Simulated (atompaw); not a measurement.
# Building the PAW (atompaw) potential for beryllium (Be) (PBE, scalar-relativistic).

Be (Z = 4), PAW, made with atompaw 4.2.0.5 (PBE, scalar-relativistic). Core [He], reference 2s1.5 2p0.5. Waves: 2s (bound): rc 2.15 bohr; 2s channel at 0.7 Ry: rc 3.00 bohr; 2p (bound): rc 3.00 bohr; 2p channel at 0.75 Ry: rc 3.00 bohr. Local part: bessel scheme, radius 2.20 bohr. Core correction: smooth core density matched at 1.70 bohr. Augmentation charge: sinc compensation charge, radius 2.95 bohr; PAW radius 3.00 bohr; waves and projectors: custom polynom2 7 10 vanderbiltortho.

All-electron outer shells of the reference configuration (PBE, scalar-relativistic, ld1.x):

```
shell  level (eV)  outermost node (bohr)  outermost maximum (bohr)
   1s     -106.96                      –                      0.27
   2s       -5.91                   0.59                      2.04
   2p       -2.30                      –                      2.26
```

Task: Estimate the cutoffs (Ry, on a coarse ladder) from which the occupation-weighted sum of valence levels, in a spherical-Bessel basis at the reference potential, stays within 10 and 1 mRy of its value at 400 Ry.

Result: 6 Ry and 10 Ry.

Task: What does a ghost test show?

Result: No extra level below or beside the all-electron valence levels (s, p, d, f tested).

Task: Is the overlap operator S = 1 + Σ q|β⟩⟨β| positive definite (Bessel basis up to 400 Ry)?

Result: Yes: its lowest eigenvalue is 0.55 (s channel).

Time and hardware: the atompaw run behind this needed 0.41 s of wall time on one thread (processor not recorded).
